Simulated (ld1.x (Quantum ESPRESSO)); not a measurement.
## PBEsol ultrasoft dataset for Pb, fully relativistic all-electron reference.

ld1.x (Quantum ESPRESSO) 7.5 was run on this input:

```
&input
   title='Pb', zed=82., rel=2, dft='PBESOL', iswitch=3,
   config='[Xe] 4f14 5d10 6s2 6p0', rel_dist='average',
   nld=5, rlderiv=2.25, eminld=-5.0, emaxld=5.0, deld=0.02
 /
 &inputp
   pseudotype=3, tm=.true., lloc=-1, rcloc=1.85,
   nlcc=.true., new_core_ps=.true.,
   which_augfun='PSQ', rmatch_augfun_nc=.true.,
   file_pseudopw='Pb.UPF', file_wfcaegen='ae.wfc', file_wfcncgen='nc.wfc', file_beta='beta', file_chi='chi', file_wfcusgen='us.wfc'
 /
6
6S  1  0   2.00   0.00  1.65  1.95  0.0
6S  1  0   0.00  -0.85  1.65  1.95  0.0
6P  2  1   0.00   0.00  1.65  1.80  0.0
6P  2  1   0.00   1.35  1.65  1.80  0.0
5D  3  2  10.00   0.00  1.65  2.05  0.0
5D  3  2   0.00  -2.45  1.65  2.05  0.0
 &test
   configts(1)='5d10 6s2 6p0'
 /
```

Command:

```bash
ld1.x < Pb.in > Pb.out
```

The program printed (shortened: banner, matrices, multipoles, cross overlaps and the repeated all-electron block are left out):

```
Program LD1 v.7.5
     --------------------------- All-electron run ----------------------------

     Pb
     dirac relativistic calculation

     atomic number is 82.00
     dft =PBESOL   lsd =0 sic =0 latt =0  beta=0.20 tr2=1.0E-14
     Exchange-correlation= PBESOL
                           (   1   4  10   8   0   0   0)
     mesh =1281 r(mesh) =  98.81810 a.u. xmin = -7.00 dx = 0.01250
     1 Ry =  13.60569312 eV, c = 137.03599908

     n l j   nl                  e(Ry)          e(Ha)          e(eV)
     Spin orbit split results
     1 0 0.5 1S 1( 2.00)     -6465.5561     -3232.7781    -87968.3726
     2 0 0.5 2S 1( 2.00)     -1156.4508      -578.2254    -15734.3141
     2 1 0.5 2P 1( 2.00)     -1110.5704      -555.2852    -15110.0799
     2 1 1.5 2P 1( 4.00)      -949.6977      -474.8488    -12921.2951
     3 0 0.5 3S 1( 2.00)      -278.4965      -139.2483     -3789.1383
     3 1 0.5 3P 1( 2.00)      -257.8119      -128.9059     -3507.7093
     3 1 1.5 3P 1( 4.00)      -221.9213      -110.9606     -3019.3929
     4 0 0.5 4S 1( 2.00)       -63.9789       -31.9894      -870.4767
     4 1 0.5 4P 1( 2.00)       -55.0337       -27.5169      -748.7722
     4 1 1.5 4P 1( 4.00)       -46.2410       -23.1205      -629.1415
     3 2 1.5 3D 1( 4.00)      -187.9505       -93.9753     -2557.1973
     3 2 2.5 3D 1( 6.00)      -180.3125       -90.1562     -2453.2765
     5 0 0.5 5S 1( 2.00)       -11.8040        -5.9020      -160.6009
     5 1 0.5 5P 1( 2.00)        -8.7502        -4.3751      -119.0520
     5 1 1.5 5P 1( 4.00)        -7.1017        -3.5508       -96.6232
     4 2 1.5 4D 1( 4.00)       -31.6803       -15.8402      -431.0331
     4 2 2.5 4D 1( 6.00)       -30.0396       -15.0198      -408.7099
     4 3 2.5 4F 1( 6.00)       -11.1839        -5.5920      -152.1651
     4 3 3.5 4F 1( 8.00)       -10.8141        -5.4070      -147.1330
     5 2 1.5 5D 1( 4.00)        -2.8986        -1.4493       -39.4378
     5 2 2.5 5D 1( 6.00)        -2.7061        -1.3530       -36.8182
     6 0 0.5 6S 1( 2.00)        -2.0220        -1.0110       -27.5109
     6 1 0.5 6P 1( 0.00)        -1.3868        -0.6934       -18.8686
     6 1 1.5 6P 1( 0.00)        -1.2169        -0.6084       -16.5563
     Averaged results
     1 0     1S 1( 2.00)     -6465.5561     -3232.7781    -87968.3726
     2 0     2S 1( 2.00)     -1156.4508      -578.2254    -15734.3141
     2 1     2P 1( 6.00)     -1003.3219      -501.6610    -13650.8900
     3 0     3S 1( 2.00)      -278.4965      -139.2483     -3789.1383
     3 1     3P 1( 6.00)      -233.8848      -116.9424     -3182.1651
     4 0     4S 1( 2.00)       -63.9789       -31.9894      -870.4767
     4 1     4P 1( 6.00)       -49.1719       -24.5860      -669.0184
     3 2     3D 1(10.00)      -183.3677       -91.6839     -2494.8448
     5 0     5S 1( 2.00)       -11.8040        -5.9020      -160.6009
     5 1     5P 1( 6.00)        -7.6512        -3.8256      -104.0995
     4 2     4D 1(10.00)       -30.6959       -15.3480      -417.6392
     4 3     4F 1(14.00)       -10.9726        -5.4863      -149.2896
     5 2     5D 1(10.00)        -2.7831        -1.3916       -37.8661
     6 0     6S 1( 2.00)        -2.0220        -1.0110       -27.5109
     6 1     6P 1( 0.00)        -1.2735        -0.6368       -17.3271

     final scf error:  4.9E-15 reached in  22 iterations

     Etot =  -41844.400026 Ry,  -20922.200013 Ha, -569322.065672 eV

     Ekin =   48723.211795 Ry,   24361.605898 Ha,  662913.067654 eV
     Encl = -105844.706982 Ry,  -52922.353491 Ha,-1440090.601891 eV
     Eh   =   16045.344420 Ry,    8022.672210 Ha,  218308.032235 eV
     Exc  =    -768.249260 Ry,    -384.124630 Ha,  -10452.563669 eV

     normalization and overlap integrals

     s(1S/1S) =  1.000000  <r> =   0.0160  <r2> =    0.0004  r(max) =   0.0099
     s(2S/2S) =  1.000000  <r> =   0.0669  <r2> =    0.0054  r(max) =   0.0575
     s(2P/2P) =  1.000000  <r> =   0.0549  <r2> =    0.0038  r(max) =   0.0426
     s(2P/2P) =  1.000000  <r> =   0.0638  <r2> =    0.0050  r(max) =   0.0495
     s(3S/3S) =  1.000000  <r> =   0.1740  <r2> =    0.0348  r(max) =   0.1622
     s(3P/3P) =  1.000000  <r> =   0.1645  <r2> =    0.0316  r(max) =   0.1504
     s(3P/3P) =  1.000000  <r> =   0.1807  <r2> =    0.0379  r(max) =   0.1663
     s(4S/4S) =  1.000000  <r> =   0.3842  <r2> =    0.1668  r(max) =   0.3609
     s(4P/4P) =  1.000000  <r> =   0.3854  <r2> =    0.1692  r(max) =   0.3609
     s(4P/4P) =  1.000000  <r> =   0.4200  <r2> =    0.2005  r(max) =   0.3939
     s(3D/3D) =  1.000000  <r> =   0.1570  <r2> =    0.0289  r(max) =   0.1295
     s(3D/3D) =  1.000000  <r> =   0.1619  <r2> =    0.0306  r(max) =   0.1328
     s(5S/5S) =  1.000000  <r> =   0.8540  <r2> =    0.8176  r(max) =   0.7932
     s(5P/5P) =  1.000000  <r> =   0.9125  <r2> =    0.9393  r(max) =   0.8235
     s(5P/5P) =  1.000000  <r> =   1.0046  <r2> =    1.1391  r(max) =   0.9101
     s(4D/4D) =  1.000000  <r> =   0.4247  <r2> =    0.2084  r(max) =   0.3842
     s(4D/4D) =  1.000000  <r> =   0.4358  <r2> =    0.2192  r(max) =   0.3939
     s(4F/4F) =  1.000000  <r> =   0.4508  <r2> =    0.2435  r(max) =   0.3476
     s(4F/4F) =  1.000000  <r> =   0.4572  <r2> =    0.2503  r(max) =   0.3520
     s(5D/5D) =  1.000000  <r> =   1.2673  <r2> =    1.8612  r(max) =   1.0574
     s(5D/5D) =  1.000000  <r> =   1.3129  <r2> =    1.9996  r(max) =   1.0841
     s(6S/6S) =  1.000000  <r> =   2.1694  <r2> =    5.2803  r(max) =   1.9266
     s(6P/6P) =  1.000000  <r> =   2.5699  <r2> =    7.4514  r(max) =   2.2106
     s(6P/6P) =  1.000000  <r> =   2.8392  <r2> =    9.0770  r(max) =   2.4739

     ------------------------ End of All-electron run ------------------------

     --------------------- Generating US pseudopotential ---------------------

      Generating local potential from pseudized AE potential:
      Matching radius rcloc =   1.8500

      Local pseudo, rcloc= 1.856 Estimated cut-off energy=     6.90 Ry

      Computing core charge for nlcc:

       r > 0.89 : true rho core
      Core charge pseudized with two Bessel functions
      Integrated core pseudo-charge :  20.98

     Fully relativistic calculation: |psi|^2

     Wfc 6S LC norm =  0.99988437 SC norm =  0.00011136 missing  0.00000428

     Wfc 6P LC norm =  0.99991941 SC norm =  0.00008008 missing  0.00000051

     Wfc 6P LC norm =  0.99993347 SC norm =  0.00005878 missing  0.00000774

     Wfc 5D LC norm =  0.99967129 SC norm =  0.00032860 missing  0.00000011

     Wfc 5D LC norm =  0.99969269 SC norm =  0.00030563 missing  0.00000168
      Wfc-us  6S rcutus= 1.951  Estimated cut-off energy=    11.77 Ry
      Wfc-us  6S rcutus= 1.951  Estimated cut-off energy=    13.50 Ry
      Wfc-us  6P rcutus= 1.810  Estimated cut-off energy=    21.37 Ry
      Wfc-us  6P rcutus= 1.810  Estimated cut-off energy=    50.61 Ry
      Wfc-us  6P rcutus= 1.810  Estimated cut-off energy=    24.77 Ry
      Wfc-us  6P rcutus= 1.810  Estimated cut-off energy=    23.11 Ry
      Wfc-us  5D rcutus= 2.051  Estimated cut-off energy=    28.83 Ry
      Wfc-us  5D rcutus= 2.051  Estimated cut-off energy=    28.68 Ry
      Wfc-us  5D rcutus= 2.051  Estimated cut-off energy=    36.06 Ry
      Wfc-us  5D rcutus= 2.051  Estimated cut-off energy=    31.48 Ry

     Q pseudized with Bessel functions
     Expected ecutrho=     152.7657 due to l1=  2   l2=  2

     ------------------- End of pseudopotential generation -------------------

     Computing logarithmic derivative in   2.25252

       Warning: n=2, l=1 expected 0 nodes, found 1
       Setting wfc to zero for this iteration
       (This warning will only be printed once per wavefunction)

       Zero norm: self consistency problem; state:  4 (l=  1, j=0.5)
       Zero norm: self consistency problem; state:  5 (l=  1, j=1.5)
     Computing logarithmic derivative in   2.25252
     Computing the partial wave expansion
     R is outside the sphere for l=    0 j= 0.50
     R is outside the sphere for l=    0 j= 0.50
     R is outside the sphere for l=    1 j= 0.50
     R is outside the sphere for l=    1 j= 0.50
     R is outside the sphere for l=    1 j= 1.50
     R is outside the sphere for l=    1 j= 1.50
     R is outside the sphere for l=    2 j= 1.50
     R is outside the sphere for l=    2 j= 1.50
     R is outside the sphere for l=    2 j= 2.50
     R is outside the sphere for l=    2 j= 2.50

     ---------------------- Testing the pseudopotential ----------------------

     Pb
     dirac relativistic calculation

     atomic number is 82.00   valence charge is 14.00
     dft =PBESOL   lsd =0 sic =0 latt =0  beta=0.20 tr2=1.0E-14
     mesh =1281 r(mesh) =  98.81810 xmin = -7.00 dx = 0.01250

     n l  j  nl             e AE (Ry)       e PS (Ry)    De AE-PS (Ry)
     3 2 1.5 5D   1( 4.00)       -2.89863       -2.89863       -0.00000
     3 2 2.5 5D   1( 6.00)       -2.70609       -2.70609        0.00000
     1 0 0.5 6S   1( 2.00)       -2.02201       -2.02202        0.00001
     2 1 0.5 6P   1( 0.00)       -1.38682       -1.38682        0.00000
     2 1 1.5 6P   1( 0.00)       -1.21687       -1.21687        0.00000

     eps = 8.7E-17  iter =  4

     Etot =  -41844.400026 Ry,  -20922.200013 Ha, -569322.065672 eV
     Etotps =  -176.479391 Ry,     -88.239695 Ha,   -2401.124435 eV

     Ekin =      32.772701 Ry,      16.386350 Ha,     445.895307 eV
     Encl =    -245.510568 Ry,    -122.755284 Ha,   -3340.341444 eV
     Ehrt =      90.994197 Ry,      45.497099 Ha,    1238.039124 eV
     Ecxc =     -76.627345 Ry,     -38.313672 Ha,   -1042.568138 eV
     (Ecc =     -55.889757 Ry,     -27.944879 Ha,    -760.418889 eV)
     Epseu=      21.891624 Ry,      10.945812 Ha,     297.850715 eV

     ---------------------- End of pseudopotential test ----------------------
```

Note: ghost states, extra bound levels that the all-electron valence spectrum of the same l lacks: p1/2 at -53.5 eV, s at -19.7 eV (p3/2 not tested). A true bound ghost makes a file unfit for plane-wave use. Its overlap operator is not positive definite in a basis up to 400 Ry (lowest eigenvalue p3/2 -0.03), so the file is unfit for use: the generalised eigenproblem breaks down once the basis is large enough, and its test numbers describe a broken file.

Generation and configuration tests took about 1.6 s on one core of a shared server CPU.

Transferability test of the new file with ld1.x, input:

```
&input
   title='Pb', zed=82., rel=2, dft='PBESOL', iswitch=2,
   config='[Xe] 4f14 5d10 6s2 6p0', rel_dist='average'
 /
 &test
   file_pseudo='Pb.UPF', nconf=8,
   configts(1)='5d10 6s2 6p0',
   configts(2)='5d10 6s2 6p2',
   configts(3)='5d10 6s2 6p1',
   configts(4)='5d10 6s1 6p0',
   configts(5)='5d10 6s0 6p0',
   configts(6)='5d10 6s1 6p2',
   configts(7)='5d10 6s1 6p3',
   configts(8)='5d9 6s2 6p2'
 /
```

```bash
ld1.x < Pb.test.in > Pb.test.out
```

Pseudopotential blocks of its output, shortened (energy terms left out; the distinct warnings before each block abridged to one line each):

```
     Warning: n=2, l=1 expected 0 nodes, found 1
     ---------------------- Testing the pseudopotential ----------------------

     n l  j  nl             e AE (Ry)       e PS (Ry)    De AE-PS (Ry)
     3 2 1.5 5D   1( 4.00)       -2.89863       -2.89863       -0.00000
     3 2 2.5 5D   1( 6.00)       -2.70609       -2.70609        0.00000
     1 0 0.5 6S   1( 2.00)       -2.02201       -2.02202        0.00001
     2 1 0.5 6P   1( 0.00)       -1.38682       -1.38682        0.00000
     2 1 1.5 6P   1( 0.00)       -1.21687       -1.21687        0.00000

     eps = 8.1E-17  iter =  4

     Etot =  -41844.400026 Ry,  -20922.200013 Ha, -569322.065672 eV
     Etotps =  -176.479391 Ry,     -88.239695 Ha,   -2401.124435 eV

     ---------------------- End of pseudopotential test ----------------------
```

The test run then stopped with an error in chargeps: “negative rho”.
